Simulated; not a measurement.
Task: Cm XI, 86 electrons, occupied as [Hg] 5f4 6p2. Calculated with a radial shooting solver on a logarithmic mesh with Libxc functionals: non-relativistic Kohn-Sham, PBE, spin-polarised, spherical densities, point nucleus; open shells are filled with parallel spins first (spin-orbit coupling, left out, can overturn this in heavy ions); relativity is left out, which matters for an element this heavy. Some entries of the table are withheld. Estimate them.

| orbital | occ. | eigenvalue (hartree) | <r^2> (bohr^2) |
|---|---|---|---|
| 1s up | 1 | -4038.836 | 0.0003312 |
| 1s down | 1 | -4038.831 | 0.0003312 |
| 2s up | 1 | -711.3157 | 0.005070 |
| 2s down | 1 | -711.3114 | 0.005069 |
| 2p up | 3 | -689.3927 | 0.003718 |
| 2p down | 3 | -689.3878 | 0.003718 |
| 3s up | 1 | -186.0375 | 0.03034 |
| 3s down | 1 | -186.0025 | 0.03034 |
| 3p up | 3 | -175.2157 | 0.02762 |
| 3p down | 3 | -175.1827 | 0.02762 |
| 3d up | 5 | -154.9951 | 0.02081 |
| 3d down | 5 | -154.9702 | 0.02081 |
| 4s up | 1 | -52.16022 | 0.1342 |
| 4s down | 1 | -52.14375 | 0.1342 |
| 4p up | 3 | -47.08837 | 0.1341 |
| 4p down | 3 | -47.07064 | 0.1340 |
| 4d up | 5 | -37.61281 | 0.1316 |
| 4d down | 5 | -37.59214 | 0.1315 |
| 4f up | 7 | -24.43185 | 0.1205 |
| 4f down | 7 | -24.40190 | 0.1203 |
| 5s up | 1 | -15.75200 | 0.5466 |
| 5s down | 1 | -15.63247 | 0.5442 |
| 5p up | 3 | -13.71637 | 0.5884 |
| 5p down | 3 | -13.59179 | 0.5854 |
| 5d up | 5 | (1) | 0.7016 |
| 5d down | 5 | (2) | 0.6966 |
| 6s up | 1 | -6.18952 | (3) |
| 6s down | 1 | -6.01748 | (4) |
| 5f up | 4 | -5.78906 | 1.076 |
| 5f down | 0 | -5.63167 | 1.068 |
| 6p up | 2 | -5.46921 | 2.408 |
| 6p down | 0 | -5.30559 | 2.449 |

Result: 
(1) 5d up eigenvalue (hartree): -10.10787
(2) 5d down eigenvalue (hartree): -9.97192
(3) 6s up <r^2> (bohr^2): 2.129
(4) 6s down <r^2> (bohr^2): 2.154

The calculation behind this took 0.26 s on one thread (processor not recorded).
